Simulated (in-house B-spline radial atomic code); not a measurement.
Configurations of Ac IX (Ac8+), with energies counted from [Xe] 4f14 5d10 6s2 6p1. Computed with a B-spline radial code for spherical atoms: Dirac-Hartree-Fock, average of configuration, Fermi nucleus of rms radius 5.66974 fm. Energies include first-order Breit, QED and recoil terms.

Occupations are held fixed; configurations that lie above the ionisation limit could autoionise.

```csv
configuration,E - E(ref) (eV),highest orbital,its <r> (bohr)
[Xe] 4f14 5d10 6s1 6p2,23.395,6p3/2,1.762
[Xe] 4f14 5d10 6s1 6p1 6d1,52.472,6d5/2,2.145
[Xe] 4f14 5d10 6s2 6g1,75.882,6g7/2,4.548
[Xe] 4f14 5d10 6s2 8g1,89.816,8g7/2,9.053
[Xe] 4f13 5d10 6s2 6p2,307.25,6p3/2,1.72
[Xe] 4f13 5d10 6s2 6p1 6g1,386.07,6g7/2,4.451
[Kr] 4d9 4f14 5s2 5p6 5d10 5f1 6s2 6p1,670.54,5f7/2,1.294
[Kr] 4d9 4f14 5s2 5p6 5d10 6s2 6p1 7s1,695.44,7s1/2,2.672
[Kr] 4d9 4f14 5s2 5p6 5d10 6s2 6p1 10s1,743.69,10s1/2,8.205
```

(1) Order these further configurations by energy, lowest first.
A. [Kr] 4d9 4f14 5s2 5p6 5d10 6s2 6p1 9g1
B. [Xe] 4f14 5d10 6s1 6p1 9d1
C. [Xe] 4f14 5d10 6s2 7g1
D. [Kr] 4d9 4f14 5s2 5p6 5d10 6s2 6p1 6f1
E. [Kr] 4d9 4f14 5s2 5p6 5d10 6s2 6p1 10g1

(2) How far above the reference does [Xe] 4f14 5d10 6s1 6p1 7f1 lie?

(3) How far above the reference does [Xe] 4f13 5d10 6s2 6p1 7d1 lie?

(4) How far above the reference does [Xe] 4f14 5d10 6s2 7p1 lie?

Answers

(1) C (84.303 eV), B (107.41 eV), D (713.12 eV), A (751.92 eV), E (754.66 eV).

(2) 96.057 eV; its least bound orbital is 7f7/2 with <r> = 4.669 bohr.

(3) 370.16 eV; its least bound orbital is 7d5/2 with <r> = 3.602 bohr.

(4) 48.007 eV; its least bound orbital is 7p3/2 with <r> = 3.112 bohr.

Cost: 19 timed runs behind this took 1.4 to 2.1 s of wall time each (median 1.8 s), on one thread (processor not recorded).
